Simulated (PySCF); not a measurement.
An unknown is described by computed data only.

Formula: C6H4ClNO2.

| Property | Result |
| --- | --- |
| Valence photoelectron | vertical ionisation energy: 9.69 eV [ΔSCF PBE0/def2-SVPD] |
| Rotational structure | rotational constants A, B, C: 1.512, 1.237, 0.702 GHz [PBE0-D3(BJ)/def2-SVP] |
| UV, strongest line | among the 10 lowest singlet transitions: S7 at 6.04 eV (205 nm, f = 0.154) [TDDFT PBE0/def2-SVPD] |
| NMR, other nuclei | isotropic shieldings of nuclei other than C and H, by class: -137 (1 N), -329 (2 O), 683 (1 Cl) ppm [GIAO B3LYP/pcSseg-1] |
| 1H NMR | chemical shifts (computed TMS as zero) by class: 8.08 (1 H), 7.49 (1 H), 7.43 (1 H), 7.28 (1 H) ppm [GIAO B3LYP/pcSseg-1] |
| 13C NMR | chemical shifts (computed TMS as zero) by class: 154.7 (1 C), 143.0 (1 C), 138.9 (1 C), 138.6 (1 C), 134.4 (1 C), 131.9 (1 C) ppm [GIAO B3LYP/pcSseg-1] |
| Dipole | 4.95 D [PBE0/def2-SVPD] |
| UV, first state | lowest singlet excitation: 3.96 eV (313 nm, f = 0.016) [TDDFT PBE0/def2-SVPD] |

Electronic properties: PySCF, gas phase, density fitting. Levels stand in brackets. Isolated species at its PBE0-D3(BJ)/def2-SVP geometry, gas phase. NMR classes are plain means over equivalent atoms (diastereotopic ones count apart unless rotation or inversion swaps them), as if these changed places fast.

Question: Give a SMILES that accounts for the data.

Answer: Numbering: `[O:1]=[N+:2]([O-:3])[c:4]1[cH:5][cH:6][cH:7][cH:8][c:9]1[Cl:10]`. 6 carbons fall into 6 classes; from least to most shielded: aromatic carbon bearing nitrogen [C4] (154.7 ppm), aromatic C–Cl carbon [C9] (143.0 ppm), aromatic CH carbon [C7] (138.9 ppm), aromatic CH carbon [C8] (138.6 ppm), aromatic CH carbon [C5] (134.4 ppm), aromatic CH carbon [C6] (131.9 ppm). Hydrogen classes from least to most shielded: 1 H on an aromatic CH carbon, C5 (8.08 ppm), 1 H on an aromatic CH carbon, C8 (7.49 ppm), 1 H on an aromatic CH carbon, C7 (7.43 ppm), 1 H on an aromatic CH carbon, C6 (7.28 ppm). The other shieldings belong to: -137 ppm, nitro nitrogen [N2]; -329 ppm, nitro oxygen [O1/O3]; 683 ppm, aryl chlorine [Cl10]. The first electron is taken from the HOMO, whose largest Löwdin shares are 0.27 on the aryl chlorine, 0.18 on an aromatic CH carbon, 0.18 on the aromatic C–Cl carbon and 0.10 on an aromatic CH carbon. The optimised geometry has point group C1 and is an asymmetric top. Structure: `O=[N+]([O-])C1=CC=CC=C1Cl`. Computed isomers that give other values at the same levels: `O=[N+]([O-])c1ccc(Cl)cc1` (rotational constant A: 3.990 GHz; this holds for the one conformer computed). The assignments are read from this structure; whether some other isomer fits the data as well wasn't checked.

Shape of the structure used: `[O:1]=[N+:2]([O-:3])[c:4]1[cH:5][cH:6][cH:7][cH:8][c:9]1[Cl:10]`: O1–N2–C4–C5 145°.

Wall time of the runs with 14 atoms in the input: B3LYP/pcSseg-1 NMR shielding, 27 s; PBE0-D3(BJ)/def2-SVP geometry optimisation (2 runs), 1.9 to 2.3 min each; TDDFT PBE0/def2-SVPD, 6.1 min. They ran on one thread of Arm Neoverse V1. Each time covers all that its run computed. The hosts were shared with other jobs, which can slow a run.
